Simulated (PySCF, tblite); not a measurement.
Isomers of C7H16NP. Method: GFN2-xTB as coded in tblite; computed harmonic values from a numerical Hessian at the method's own geometry, unscaled. Against measured fundamentals such values can be off by several per cent, at times by over 20. One conformer each.

Electronic energies: PBE0/pcSseg-1 single points on the GFN2-xTB geometries (PySCF, gas phase).

```
        SMILES  electronic energy, lowest = 0 (kcal/mol)
C=CCP(C)CN(C)C                                      32.7
  C=CCP(CCC)NC                                      23.1
C=CP(C)N(CC)CC                                      29.1
CC/C=P\N(CC)CC                                      26.5
CCP1(=NC)CCCC1                                      16.5
 CNP1CCC(C)CC1                                       0.0
```

Problem. How do GFN2-xTB zero-point energies change the relative energies?

Solution. 
```json
{"SMILES": "CNP1CCC(C)CC1", "ZPE (kcal/mol)": "138.6", "of it from modes above 1550 cm⁻¹": "68.3", "electronic (kcal/mol)": "0.0", "with ZPE, lowest = 0 (kcal/mol)": "0.0", "lowest mode (cm⁻¹)": "64", "rings": "1"}
{"SMILES": "CCP1(=NC)CCCC1", "ZPE (kcal/mol)": "136.6", "of it from modes above 1550 cm⁻¹": "68.0", "electronic (kcal/mol)": "16.5", "with ZPE, lowest = 0 (kcal/mol)": "14.5", "lowest mode (cm⁻¹)": "60", "rings": "1"}
{"SMILES": "C=CCP(CCC)NC", "ZPE (kcal/mol)": "135.6", "of it from modes above 1550 cm⁻¹": "71.5", "electronic (kcal/mol)": "23.1", "with ZPE, lowest = 0 (kcal/mol)": "20.2", "lowest mode (cm⁻¹)": "44", "rings": "0"}
{"SMILES": "CC/C=P\\N(CC)CC", "ZPE (kcal/mol)": "137.1", "of it from modes above 1550 cm⁻¹": "68.4", "electronic (kcal/mol)": "26.5", "with ZPE, lowest = 0 (kcal/mol)": "25.0", "lowest mode (cm⁻¹)": "22", "rings": "0"}
{"SMILES": "C=CP(C)N(CC)CC", "ZPE (kcal/mol)": "135.3", "of it from modes above 1550 cm⁻¹": "71.2", "electronic (kcal/mol)": "29.1", "with ZPE, lowest = 0 (kcal/mol)": "25.8", "lowest mode (cm⁻¹)": "46", "rings": "0"}
{"SMILES": "C=CCP(C)CN(C)C", "ZPE (kcal/mol)": "134.5", "of it from modes above 1550 cm⁻¹": "70.5", "electronic (kcal/mol)": "32.7", "with ZPE, lowest = 0 (kcal/mol)": "28.6", "lowest mode (cm⁻¹)": "31", "rings": "0"}
```

The zero-point energies span 4.1 kcal/mol, from `C=CCP(C)CN(C)C` to `CNP1CCC(C)CC1`. The order is unchanged.

Problem. And how do the electronic energies of GFN2-xTB itself compare?

Solution. `CNP1CCC(C)CC1` 0.0; `CCP1(=NC)CCCC1` 13.5; `C=CCP(CCC)NC` 31.5; `CC/C=P\N(CC)CC` 27.2; `C=CP(C)N(CC)CC` 30.2; `C=CCP(C)CN(C)C` 41.3 kcal/mol, lowest = 0. Against the energies above, taken from the same isomer `CNP1CCC(C)CC1`, the largest difference is 8.6 kcal/mol.

Problem. What do entropy and thermal enthalpy add at 298.15 K and 1 bar (rigid rotor, harmonic oscillator, one conformer each)?

Solution. 
```tsv
SMILES	point group	symmetry number	S (cal/(mol K))	H − H(0) (kcal/mol)	ZPE + H − H(0) − TS (kcal/mol)
CNP1CCC(C)CC1	C1	1	100.7	7.44	116.0
CCP1(=NC)CCCC1	C1	1	106.0	8.00	113.0
C=CCP(CCC)NC	C1	1	114.3	8.76	110.3
C=CP(C)N(CC)CC	C1	1	111.4	8.67	110.8
C=CCP(C)CN(C)C	C1	1	113.0	8.67	109.5
```

Not tabulated: `CC/C=P\N(CC)CC` (lowest mode only 22 cm⁻¹).

Wall-clock times with 25 atoms in the input, where recorded: PBE0/pcSseg-1 NMR shielding in PySCF (6 runs), 57 s to 3 min each. They ran on one thread of Arm Neoverse V1 or Arm Neoverse V2 (where recorded). Some hosts were shared, so the times are rough.
